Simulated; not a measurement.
Ag(CNMe)Cl (C2H3AgClN). The state is a singlet with charge 0. Geometry PBE0-D4/def2-SVP; atoms count from 1.

Cartesian coordinates in Å:
```
Ag 1.571 -1.960 -1.232
C 0.439 -0.546 -0.342
N -0.216 0.268 0.166
C -1.005 1.254 0.789
H -1.749 0.776 1.442
H -1.524 1.851 0.026
H -0.365 1.915 1.392
Cl 2.850 -3.559 -2.240
```

In the def2 sets Ag takes a core potential; there is no spin–orbit coupling.

Estimate the Mulliken populations from the PBE0/def2-TZVP orbitals of the program.


| atom | charge (e) | d electrons |
| --- | --- | --- |
| Ag1 | 0.22 | 9.71 |
| C2 | -0.10 | – |
| N3 | 0.11 | – |
| C4 | -0.27 | – |
| H5 | 0.18 | – |
| H6 | 0.18 | – |
| H7 | 0.18 | – |
| Cl8 | -0.50 | – |
Mulliken values and Mayer orders depend strongly on the basis.

And the Mayer bond orders between bonded heavy atoms (over 0.3)?

Ag1–C2 0.71 (2.02 Å); Ag1–Cl8 0.92 (2.28 Å); C2–N3 2.40 (1.16 Å); N3–C4 0.91 (1.41 Å).
